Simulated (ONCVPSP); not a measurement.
**How hard is this molybdenum ONCV potential?**

ONCVPSP 4.0.1 input, shortened (lines: element, Z, core and valence counts, functional; n l f; lmax; l rc ep ncon nbas qcut; lloc lpopt rc5 dvloc0; l nproj debl; icmod fcfact rcfact), PBEsol, scalar-relativistic:

```
  Mo 42.00    6    3  -116133      upf
    1    0    2.00
    2    0    2.00
    2    1    6.00
    3    0    2.00
    3    1    6.00
    3    2   10.00
    4    0    2.00
    4    1    6.00
    4    2    6.00
    2
    0    1.30    0.00    4    9    5.60
    1    1.75    0.00    4    8    9.10
    2    2.55    0.00    4    8    6.10
    4    1    1.00    0.00
    0    2    2.70
    1    2    3.80
    2    1    1.70
    3    2.75    1.25
```

For each optimised wave give the share of its norm inside rc, the residual kinetic energy above qcut (Ha) and the cutoffs (Ha) for errors of 10, 1, 0.1 and 0.01 mHa per electron.

| wave | norm inside rc | residual KE | 10 mHa | 1 mHa | 0.1 mHa | 0.01 mHa |
| --- | --- | --- | --- | --- | --- | --- |
| 4s | 0.726 | 8.6e-03 | 15.4 | 104.6 | 142.1 | 187.9 |
| s projector 2 | 0.092 | 5.1e-03 | 14.0 | 29.4 | 79.0 | 137.7 |
| 4p | 0.867 | 2.0e-08 | 9.2 | 20.6 | 27.1 | 31.9 |
| p projector 2 | 0.133 | 2.0e-07 | 9.7 | 24.0 | 30.4 | 35.0 |
| 4d | 0.720 | 6.9e-07 | 10.2 | 12.9 | 15.1 | 16.7 |

The occupied waves need 105 Ha and 142 Ha for 1 and 0.1 mHa. 1 of 4 tests not solved or not reliable.

The ONCVPSP run behind this took 4.1 s (wall time) on one thread (processor not recorded).
